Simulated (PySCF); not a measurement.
Nd(HCOO)3 relaxed at several levels

Computed with PySCF 2.14.0, def2-SVP on the ligands, density fitting, scalar-relativistic core potentials, no spin-orbit coupling, vacuum. Each row is relaxed at its own level from the same template. Distances are means of the shortest metal–ligand contacts, charges and spins Mulliken's; removal energies are rigid, with the ligand's formal charge and no counterpoise, so too large; for an anion taken off a cation in vacuum most of it is the attraction of opposite charges, and multiply charged cations can part far more cheaply with an electron moved from ligand to metal. lcecp potentials hold a fixed number of 4f electrons in the core, out of states, spins and gaps.

| level | basis on the metal | point group | M–HCOO (Å) | charge on M (e) | removal of one HCOO (eV) | strongest infrared band, degenerate modes summed (cm⁻¹) | unstable modes (below −25 cm⁻¹) |
| --- | --- | --- | --- | --- | --- | --- | --- |
| PBE0 | lcecp-1-SVP with ECP49 | D3 | 2.398 | 1.23 | 9.26 | 1676 | 0 |

Task: What does the calculation give for BP86, lcecp-1-SVP with ECP49?

Result: point group: D3, M–HCOO (Å): 2.411, charge on M (e): 1.04, removal of one HCOO (eV): 9.12, strongest infrared band, degenerate modes summed (cm⁻¹): 1570, unstable modes (below −25 cm⁻¹): 0.
```xyz
13

Nd    0.0000    0.0000    0.0000
O     2.1376    0.1346    1.1079
O     2.1376   -0.1346   -1.1079
C     2.7580    0.0000    0.0000
H     3.8788    0.0000    0.0000
O    -1.1853    1.7839    1.1079
O    -0.9522    1.9185   -1.1079
C    -1.3790    2.3885    0.0000
H    -1.9394    3.3591    0.0000
O    -0.9522   -1.9185    1.1079
O    -1.1853   -1.7839   -1.1079
C    -1.3790   -2.3885    0.0000
H    -1.9394   -3.3591    0.0000
```

Moved off a saddle point of the template and relaxed again: BP86, PBE0. One start shape was tried for each, so a minimum needn't be the lowest isomer.

Cost: 8 timed runs behind this (inputs of 13 atoms) took 2.4 s to 7.3 min of wall time each (median 1.7 min), on 4 threads of Arm Neoverse V2 or Intel Xeon at 2.5 GHz (Skylake/Cascade Lake). The hosts were shared, so the times are rough.
